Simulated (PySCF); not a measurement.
`C(/F)=C/[SiH-][SiH3]`, [C2H6FSi2]-, charge -1

Geometry (Å), atoms numbered from 1 in this order:
```xyz
11

F     1.0682   -1.9257   -0.1282
C     1.8863   -0.8274   -0.2874
C     1.4191    0.4007   -0.4649
Si   -0.3304    0.9612   -0.8349
Si   -1.8180   -0.0315    0.5162
H     2.9248   -1.1444   -0.2230
H     2.1985    1.1450   -0.5980
H    -0.1945    2.3706   -0.3169
H    -2.1645   -1.3726   -0.0027
H    -1.8865   -0.2897    1.9847
H    -3.0976    0.7164    0.3292
```

Total charge -1.

Computed with quadratic response PBE0/def2-SVPD first hyperpolarisability, Taylor convention, gas phase (PySCF). Geometry: GFN2-xTB.

For a gas-phase anion, states above the detachment energy (about 0.3 eV, taken as minus the energy of the highest occupied orbital) lie in the continuum and depend on the basis.

Question: What is the first hyperpolarisability, and how does it disperse?

Answer: In au, Taylor convention; the vector part is βᵢ = ⅓ Σⱼ (βᵢⱼⱼ + βⱼᵢⱼ + βⱼⱼᵢ):
```
                   process  λ (nm)  β vector norm   β HRS  depolarisation ratio
           static β(0;0,0)       ∞          533.2   411.5                  2.00
second harmonic β(−2ω;ω,ω)    1064          826.2   690.4                  1.83
         Pockels β(−ω;ω,0)    1064          603.4       –                     –
second harmonic β(−2ω;ω,ω)     800         1667.1  1375.7                  1.58
         Pockels β(−ω;ω,0)     800          671.4       –                     –
```

Question: Which lowest excitations and polarisabilities go with it?

Answer: S1 3.43 eV (f = 0.027); S2 3.72 eV (f = 0.154); S3 4.11 eV (f = 0.100); isotropic α 116.9 au static, 120.5 au at 1064 nm, 123.7 au at 800 nm, 135.6 au at 532 nm, 170.7 au at 400 nm.

Time and hardware: the PySCF run behind this (11 atoms in its input) needed 21 s on one thread of Arm Neoverse V1, with a peak memory of 0.57 GiB. The host was shared with other jobs, which can slow a run.
